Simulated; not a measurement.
Reactions of `CC1BC1F`.

Computed with an electronic-structure code on PBE0-D4/def2-TZVP structures; ΔE is electronic, products minus reactants. CBS: MP2 limit from def2 TZ/QZ plus the TZ coupled-cluster correction, frozen cores. This one scheme is used for every species, atoms too. DFT in def2-TZVPP. Open shells (•) are unrestricted, without spin–orbit coupling. Spin–orbit coupling would lower the free atoms: a little for B, C, F. One conformer a species, not always the lowest.

| reaction | HF/CBS(def2) (kJ/mol) | r2SCAN-D4 (kJ/mol) | PBE-D4 (kJ/mol) | CCSD(T)/CBS(def2) (kJ/mol) |
| --- | --- | --- | --- | --- |
| `C[C@H]1B[C@@H]1F` → `C=C(F)BC` | -152 | -131 | -125 | -137 |
| `C[C@H]1B[C@@H]1F` + HCl → `C[C@@H]1B[C@H]1Cl` + H–F | -24 | -28 | -30 | -41 |
| `C[C@H]1B[C@@H]1F` → `FB1CCC1` | -312 | -303 | -297 | -313 |
| `C[C@H]1B[C@@H]1F` + HCl → `F[C@H]1B[C@@H]1Cl` + CH₄ | 29 | 27 | 26 | 33 |
| `C[C@H]1B[C@@H]1F` → `B/C(C)=C/F` | -126 | -103 | -99 | -109 |
| `C[C@H]1B[C@@H]1F` + H–F → `F[C@H]1B[C@@H]1F` + CH₄ | 50 | 55 | 56 | 73 |
| `C[C@H]1B[C@@H]1F` → `CC1CB1F` | -229 | -224 | -217 | -228 |
| `C[C@H]1B[C@@H]1F` → `FC1BCC1` | -67 | -73 | -72 | -78 |
| `C[C@H]1B[C@@H]1F` + H₂ → `CC1BC1` + H–F | -130 | -111 | -108 | -127 |
| `C[C@H]1B[C@@H]1F` → B• + 3 C• + F• + 6 H• | 3189 | 4318 | 4413 | 4267 |

Largest T1 diagnostic: 0.014, for B•.

Wall-clock times of runs on species here (2 to 11 atoms): PBE0-D4/def2-TZVPP single point (14 runs), 0.05 to 5 s each; CCSD(T)/def2-TZVPP single point (14 runs), 0.1 s to 2.6 min each. They ran on 2 to 4 threads of various Arm Neoverse and Intel Xeon processors (where recorded). Some hosts were shared, so the times are rough. The program was a development build.
